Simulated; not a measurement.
Total energies of CH4ClNOSi.

```xyz
9

O    -0.569   -1.274    1.243
C    -0.358   -0.694    0.079
N    -0.895    0.483   -0.179
Si    0.813    1.465    0.130
Cl    1.556    1.249   -1.876
H    -1.138   -0.690    1.767
H     0.148   -1.333   -0.640
H    -0.987    0.637   -1.180
H     1.431    0.158    0.656
```

Total charge 0; spin multiplicity 1. The bonds changed during the relaxation, so this is another structure than the one it started from. Geometry: relaxed with PBE0-D4/def2-TZVP. It is one conformer, not always the lowest. Basis def2-TZVPP.

RPA on PBE orbitals: Hartree–Fock energy of these orbitals -917.94733 Eh, correlation -1.48198 Eh (frozen core).

| functional | energy without D4 (Eh) | D4 term (kJ/mol) |
| --- | --- | --- |
| LDA (SPW92) | -916.29475 | – |
| PBE | -919.74978 | -23.0 |
| revPBE | -920.08094 | -71.1 |
| BLYP | -920.22718 | -51.3 |
| r2SCAN | -920.12810 | -5.4 |
| B97M-V | -920.04915 | – |
| PBE0 | -919.81035 | -19.3 |
| B3LYP | -920.30804 | -37.4 |
| r2SCANh | -920.11289 | -5.8 |
| r2SCAN0 | -920.09153 | -6.4 |
| HSE06 (plane-wave form) | -919.78840 | -18.0 |
| BHLYP | -920.16946 | -28.7 |
| CAM-B3LYP | -920.21763 | -19.6 |
| LC-ωPBE | -919.93677 | – |
| ωB97X-V | -920.09570 | – |
| ωB97M-V | -920.17279 | – |
| B2PLYP | -919.89416 | – |
| PBE-QIDH | -919.61028 | – |

B3LYP takes the VWN-RPA correlation (the form of Gaussian; ORCA's B3LYP/G). HSE06 is the plane-wave form, built on full-range PBE exchange. The double hybrids freeze the cores in their second-order part.

LC-ωPBE has ω = 0.4 bohr⁻¹.

Wall times of runs on this molecule (9 atoms): LC-wPBE/def2-TZVPP single point, 2.3 s; PBE0-D4/def2-TZVPP single point, 2.7 s; wB97X-V/def2-TZVPP single point, 7 s; wB97M-V/def2-TZVPP single point, 10 s; PBE0-D4/def2-TZVP relaxation, 45 s; PBE0-D4/def2-TZVP vibrational analysis, 1.9 min. They ran on 4 threads of Arm Neoverse V1. The hosts were shared, and the program was a development build.
